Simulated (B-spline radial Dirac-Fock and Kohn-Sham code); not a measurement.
## Auger parameter of bohrium: the L3 level and its strongest L3-MM line

These are calculated numbers from a B-spline atomic structure program; the model is multi-electron Dirac-Fock with separately optimised hole states, Breit and Lamb-shift corrections added in first order. The modified Auger parameter α′ is the binding energy plus the kinetic energy of the Auger electron; it does not depend on the energy zero. For free ions it tends to fall with charge, since less charge screens the final holes.

| species | configuration | binding 2p3/2 (eV) | Auger line | kinetic (eV) | α′ (eV) |
| --- | --- | --- | --- | --- | --- |
| Bh | [Rn] 5f14 6d5 7s2 | 24456.0 | M4M5 J=4 | 13083.7 | 37539.7 |
| Bh⁺ | [Rn] 5f14 6d4 7s2 | 24466.8 | M4M5 J=4 | 13071.3 | 37538.1 |
| Bh²⁺ | [Rn] 5f14 6d4 7s1 | 24476.5 | M4M5 J=4 | 13060.5 | 37537.1 |
| Bh³⁺ | [Rn] 5f14 6d4 | 24487.0 | M4M5 J=4 | 13049.1 | 37536.2 |
| Bh⁴⁺ | [Rn] 5f14 6d3 | 24501.0 | M4M5 J=4 | 13034.1 | 37535.1 |
| Bh⁵⁺ | [Rn] 5f14 6d2 | 24516.0 | M4M5 J=4 | 13018.2 | 37534.2 |
| Bh⁶⁺ | [Rn] 5f14 6d1 | 24531.9 | M4M5 J=4 | 13001.5 | 37533.4 |
| Bh⁷⁺ | [Rn] 5f14 | 24548.6 | M4M5 J=4 | 12984.2 | 37532.7 |

Time and hardware: of two of the runs behind this, the shorter took 41 s of wall time and the longer 84 s, on one thread of Intel Xeon 6975P-C (Granite Rapids) or Intel Xeon Platinum 8375C (Ice Lake). The hosts were shared with other jobs.
